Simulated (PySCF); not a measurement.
Ga(F)(Cl)2(SH2) (Cl2FGaH2S), SMILES S.[F][Ga]([Cl])[Cl] (of its parts, which are bonded in the computed structure), neutral, multiplicity 1. Atoms are numbered in the order given.

```xyz
7

Ga     0.2685    -0.2734     0.0000
F     -0.1983    -1.9732     0.0000
Cl     0.9727     0.5182    -1.8764
Cl     0.9727     0.5182     1.8764
S     -2.1582     0.5735     0.0000
H     -2.5393    -0.2799     0.9813
H     -2.5393    -0.2799    -0.9813
```

Coordinates come from a B3LYP-D3(BJ)/def2-SVP optimisation. A frequency run showed that this geometry is not a minimum. The structure was generated by enumeration; whether it is a known compound was not checked.

Calculation: ωB97X/def2-TZVP in PySCF.

ESP charges are fitted to the potential on shells at 1.4 to 2.0 van der Waals radii. Atomic charges (e):

```json
[
 {"atom": "Ga1", "Löwdin": "-0.70", "ESP fit": "0.63"},
 {"atom": "F2", "Löwdin": "___", "ESP fit": "-0.40"},
 {"atom": "Cl3", "Löwdin": "___", "ESP fit": "-0.25"},
 {"atom": "Cl4", "Löwdin": "___", "ESP fit": "-0.25"},
 {"atom": "S5", "Löwdin": "___", "ESP fit": "-0.14"},
 {"atom": "H6", "Löwdin": "0.08", "ESP fit": "0.21"},
 {"atom": "H7", "Löwdin": "0.08", "ESP fit": "0.21"}
]
```

Task: Complete the blanks. (The exact figures need the calculation; the answer reports its results.)

Result: 
- F2, Löwdin: -0.14
- Cl3, Löwdin: 0.17
- Cl4, Löwdin: 0.17
- S5, Löwdin: 0.34
